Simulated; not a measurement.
Trend from Tl to U: ionisation energy by Delta-SCF between NIST ground configurations, and size. All-electron calculation, scalar-relativistic Kohn-Sham, BLYP, spin-polarised, spherical densities, finite nucleus; open shells are filled with parallel spins first (spin-orbit coupling, left out, can overturn this in heavy ions); Fermi nuclear charge, rms radius of each element as measured or else 0.836 A^(1/3) + 0.57 fm. Program: a radial shooting solver on a logarithmic mesh with Libxc functionals.

Tl: configuration [Hg] 6p1; configuration of the ion [Hg]; IE (eV) 5.285; NIST (eV) 6.108; kind exp.; outermost 6p; <r> outermost (bohr) 3.82; r at 0.001 e/bohr^3 (bohr) 4.60
Pb: configuration [Hg] 6p2; configuration of the ion [Hg] 6p1; IE (eV) 6.822; NIST (eV) 7.417; kind exp.; outermost 6p; <r> outermost (bohr) 3.34; r at 0.001 e/bohr^3 (bohr) 4.75
Bi: configuration [Hg] 6p3; configuration of the ion [Hg] 6p2; IE (eV) 8.268; NIST (eV) 7.286; kind exp.; outermost 6p; <r> outermost (bohr) 3.03; r at 0.001 e/bohr^3 (bohr) 4.76
Po: configuration [Hg] 6p4; configuration of the ion [Hg] 6p3; IE (eV) 8.323; NIST (eV) 8.418; kind exp.; outermost 6p; <r> outermost (bohr) 2.88; r at 0.001 e/bohr^3 (bohr) 4.74
At: configuration [Hg] 6p5; configuration of the ion [Hg] 6p4; IE (eV) 9.888; NIST (eV) 9.318; kind exp.; outermost 6p; <r> outermost (bohr) 2.66; r at 0.001 e/bohr^3 (bohr) 4.68
Rn: configuration [Rn]; configuration of the ion [Hg] 6p5; IE (eV) 11.434; NIST (eV) 10.749; kind exp.; outermost 6p; <r> outermost (bohr) 2.49; r at 0.001 e/bohr^3 (bohr) 4.59
Fr: configuration [Rn] 7s1; configuration of the ion [Rn]; IE (eV) 4.120; NIST (eV) 4.073; kind exp.; outermost 7s; <r> outermost (bohr) 5.42; r at 0.001 e/bohr^3 (bohr) 4.93
Ra: configuration [Rn] 7s2; configuration of the ion [Rn] 7s1; IE (eV) 5.263; NIST (eV) 5.278; kind exp.; outermost 7s; <r> outermost (bohr) 4.74; r at 0.001 e/bohr^3 (bohr) 5.49
Ac: configuration [Rn] 6d1 7s2; configuration of the ion [Rn] 7s2; IE (eV) 5.033; NIST (eV) 5.380; kind exp.; outermost 7s; <r> outermost (bohr) 4.39; r at 0.001 e/bohr^3 (bohr) 5.53
Th: configuration [Rn] 6d2 7s2; configuration of the ion [Rn] 6d1 7s2; IE (eV) 6.261; NIST (eV) 6.307; kind exp.; outermost 7s; <r> outermost (bohr) 4.16; r at 0.001 e/bohr^3 (bohr) 5.46
Pa: configuration [Rn] 5f2 6d1 7s2; configuration of the ion [Rn] 5f2 7s2; IE (eV) 5.442; NIST (eV) 5.9; kind semi-emp.; outermost 7s; <r> outermost (bohr) 4.23; r at 0.001 e/bohr^3 (bohr) 5.41
U: configuration [Rn] 5f3 6d1 7s2; configuration of the ion [Rn] 5f3 7s2; IE (eV) 5.511; NIST (eV) 6.194; kind exp.; outermost 7s; <r> outermost (bohr) 4.17; r at 0.001 e/bohr^3 (bohr) 5.36

Reference values: NIST Atomic Spectra Database (exp. = measured, semi-emp. = semi-empirical, theory = theoretical value adopted there). Open shells are spherical and high-spin; term and fine-structure splittings are not resolved. Spin-orbit splitting is averaged out at the scalar-relativistic level.

Cost: 24 timed runs behind this took 0.26 to 0.35 s of wall time each (median 0.27 s), on one thread (processor not recorded).
